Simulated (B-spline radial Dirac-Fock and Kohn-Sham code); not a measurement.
Z = 110 (darmstadtium), transition energy 200 keV. The computed values come from a B-spline atomic structure program: a Dirac-Hartree-Slater potential of the neutral atom with a Latter tail (no hole, which puts coefficients of high multipoles low close above an edge), finite nucleus with surface currents. Subshells that would emit electrons below 1 keV are left out.

Problem. A pure transition shows α(K) = 7.69, L1/L2 = 4.11 and L1/L3 = 0.446. What is its multipolarity?
A. M1
B. M4
C. M2
D. E4
E. M3
F. E3
G. E2
H. E1

Solution. B. For comparison, α(K), L1/L2, L1/L3 are E1 0.0934, 1.39, 2.84; E2 0.0923, 0.139, 0.439; E3 0.0595, 0.105, 0.469; E4 0.0263, 0.0906, 0.446; M1 12.6, 5.13, 480; M2 25.4, 6.08, 6.98; M3 18.1, 4.95, 1.14.
